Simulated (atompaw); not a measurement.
## vanadium (V): PAW (atompaw) pseudisation with PBEsol, scalar-relativistic reference atom.

V, PAW, made with atompaw 4.2.0.5 (PBEsol, scalar-relativistic). Core [Ne], reference 3s2 3p6 3d3 4s2 4p0. Waves: 3s (bound): rc 1.25 bohr; 4s (bound): rc 2.05 bohr; 3p (bound): rc 1.40 bohr; 4p (bound, empty): rc 1.75 bohr; 3d (bound): rc 2.05 bohr; 3d channel at 0.1 Ry: rc 2.05 bohr. Local part: vpsmatchnc scheme with l = 3 at 0 Ry, radius 1.35 bohr. Core correction: smooth core density matched at 1.25 bohr. Augmentation charge: sinc compensation charge, radius 1.70 bohr; PAW radius 2.05 bohr; waves and projectors: custom rrkj gramschmidtortho.

All-electron outer shells of the reference configuration (PBEsol, scalar-relativistic, ld1.x):

| shell | level (eV) | outermost node (bohr) | outermost maximum (bohr) |
| --- | --- | --- | --- |
| 2s | -601.89 | 0.09 | 0.26 |
| 2p | -502.79 | – | 0.21 |
| 3s | -70.03 | 0.38 | 0.82 |
| 3p | -43.95 | 0.35 | 0.84 |
| 3d | -5.18 | – | 0.90 |
| 4s | -4.72 | 1.17 | 2.76 |
| 4p | -1.43 | 1.30 | 3.63 |

Problem. Is a potential produced?

Solution. No. atompaw 4.2.0.5 stopped with "atompaw: The overlap operator has at least one negative eigenvalue!": the overlap operator built from these waves and projectors is not positive definite.

The atompaw run behind this lasted 3.2 s of wall time on one thread (processor not recorded).
